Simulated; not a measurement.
Results at the PBE0-D4/def2-TZVP geometry: HOMO energy (PBE0/def2-TZVPP) -7.31 eV; HOMO energy (ωB97M-V/def2-TZVPP) -9.57 eV; HOMO–LUMO gap (PBE0/def2-TZVPP) 7.82 eV.

Each molecule was computed in one conformer, which needn't be the lowest.

**Question.** Which molecule gave them?
A. `CC[P+]([AlH3-])(CC)CC`
B. `CC[P+](CC)(CC)[Cu-][S]C`
C. `CCP(CC)C(C)C`
D. `C[O][Ag-][P+](C)(C)C`

**Answer.** A. The others give `CC[P+](CC)(CC)[Cu-][S]C`: -4.95, -7.11, 4.77; `CCP(CC)C(C)C`: -6.13, -8.32, 7.15; `C[O][Ag-][P+](C)(C)C`: -5.30, -7.66, 5.12.

Wall times of runs on species here: PBE0-D4/def2-TZVP relaxation (4 runs), 15 to 58 s each. They ran on one NVIDIA H100 GPU, with 4 to 11 threads of AMD EPYC 7R13. Shared hosts and GPUs; development build.
